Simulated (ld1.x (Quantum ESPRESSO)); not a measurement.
Configuration tests for americium (TM)

```json
{
 "Element": "americium (Am)",
 "Generator": "ld1.x (Quantum ESPRESSO) 7.5",
 "Type": "norm-conserving Troullier–Martins (Kleinman–Bylander form)",
 "Functional": "LDA (PZ)",
 "Relativity": "fully relativistic",
 "Frozen core": "[Rn]",
 "Valence charge": "9",
 "Reference configuration": "5f7 6d0 7s2 7p0",
 "Partial waves": "7s (bound): rc 2.70 bohr; 6d (bound, empty): rc 2.75 bohr; 5f (bound): rc 1.40 bohr; 7p (bound, empty): rc 3.85 bohr",
 "Local potential": "the p channel",
 "Core correction": "none"
}
```

Open shells are filled in proportion to 2j + 1 (rel_dist='average').

Energies are relative to the spin-unpolarised reference configuration 5f7 6d0 7s2 7p0; without spin polarisation the order of configurations can differ from experiment. Not all tests gave a result: 1 of 7 tests not solved or not reliable. Left out of the table: 5f6 6d0 7s0 7p0 (solver errors, printed error -1.0 eV). The p channel is local and has no spin–orbit splitting in the pseudo-atom.

```csv
valence configuration,charge,ΔE all-electron (eV),error AE − PS (meV)
5f7 6d0 7s1 7p0,+1,6.664,+38
5f7 6d0 7s0 7p0,+2,18.818,+153
5f7 6d0 7s0 7p1,+1,10.716,-1826
5f6 6d0 7s2 7p0,+1,7.908,+194
```

Task: What are ΔE and the potential's error for 5f7 6d0 7s1 7p1?

Result: ΔE = 3.130 eV all-electron; the error (AE − PS) is -60 meV.

Task: What are ΔE and the potential's error for 5f6 6d1 7s1 7p0?

Result: ΔE = 9.682 eV all-electron; the error (AE − PS) is -228 meV.

Levels in the configuration 5f7 6d0 7s0 7p0:

```
   level  all-electron (eV)  pseudo (eV)
5f j=5/2            -16.812      -16.902
5f j=7/2            -15.636      -15.719
```

These tests converged, but a pseudo level misses the all-electron one widely, so the file describes the atom poorly there or has found another state: 5f7 6d0 7s1 7p0: empty 7p by 4.2 eV (a node warning on the way); 5f7 6d0 7s0 7p0: empty 7p by 6.3 eV; 5f7 6d0 7s0 7p1: 7p by 5.7 eV.

Run time: the run behind this took 3.7 s of wall time on one thread (processor not recorded).
